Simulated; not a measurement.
The numbers below are computed, except where a source is named.
All-electron atom: Ra78+ in [Ne].

Level of theory: non-relativistic Kohn-Sham, TPSS, spin-polarised, spherical densities, point nucleus; meta-GGA in the generalised Kohn-Sham scheme; relativity is left out, which matters for an element this heavy (a radial shooting solver on a logarithmic mesh with Libxc functionals).

Energy parts (eV):
| part | energy |
|---|---|
| total | -400872.81 |
| kinetic | 400860.56 |
| electron-nucleus | -821882.88 |
| Hartree | 24196.64 |
| exchange-correlation | -4047.12 |

Orbitals (lengths in bohr, moments of r in powers of bohr; r(max) is where P^2 peaks):
[
 {"orbital": "1s", "occ.": "2", "eigenvalue (eV)": "-99140.66", "r(max)": "0.01141"},
 {"orbital": "2s", "occ.": "2", "eigenvalue (eV)": "-22786.08", "r(max)": "0.06128"},
 {"orbital": "2p", "occ.": "6", "eigenvalue (eV)": "-22352.68", "r(max)": "0.04741"}
]

The highest occupied level is 2p at -22353 eV. The electron density at the nucleus is 4.786e+05 e/bohr^3. The density falls to 0.001 e/bohr^3 at r = 0.28 bohr. For comparison, the ionisation energy in NIST's Atomic Spectra Database is 22900 eV (theoretical). In exact Kohn-Sham theory the highest level is minus the ionisation energy, but local and semilocal functionals leave it too shallow, through self-interaction and a potential that decays too fast; potentials with the right tail come closer. Virial ratio -V/T = 2.00003.

Cost: the calculation behind this took 0.05 s (wall time) on one thread (processor not recorded).
